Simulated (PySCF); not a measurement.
C5H6N, SMILES c1cc[nH+]cc1, charge +1.

The structure is a stationary point at PBE0-D3(BJ)/def2-SVP. The isomer is the one that the SMILES or the coordinates give; other isomers of the formula were not compared.

Two levels are set side by side: TDA-PBE/def2-SVPD (PySCF) and TDA-PBE0/def2-SVPD (PySCF). Vertical, same geometry. The lowest singlet is HOMO→LUMO 72 %, HOMO−1→LUMO+1 24 % with PBE and HOMO→LUMO 76 %, HOMO−1→LUMO+1 20 % with the other functional; states are paired by order. Differences are taken from unrounded values.

```json
[
 {"quantity": "lowest singlet excitation (eV)", "TDA-PBE0": "5.79"},
 {"quantity": "lowest triplet excitation (TDA) (eV)", "TDA-PBE0": "4.05"},
 {"quantity": "first bright state (f over 0.05) (eV)", "TDA-PBE0": "5.79"},
 {"quantity": "its oscillator strength", "TDA-PBE0": "0.11"}
]
```

Question: What does TDA-PBE give, and how far is it from TDA-PBE0? (An estimate is asked for; the answer gives what the named calculation found.)

Answer: 
| quantity | TDA-PBE | TDA-PBE minus TDA-PBE0 |
|---|---|---|
| lowest singlet excitation (eV) | 5.63 | -0.16 |
| lowest triplet excitation (TDA) (eV) | 4.05 | 0.00 |
| first bright state (f over 0.05) (eV) | 5.63 | -0.16 |
| its oscillator strength | 0.08 | -0.03 |

Rough cost on one machine, each run with all the roots and properties that it gave: TDA-PBE0 against TDA-PBE within a factor of 2.
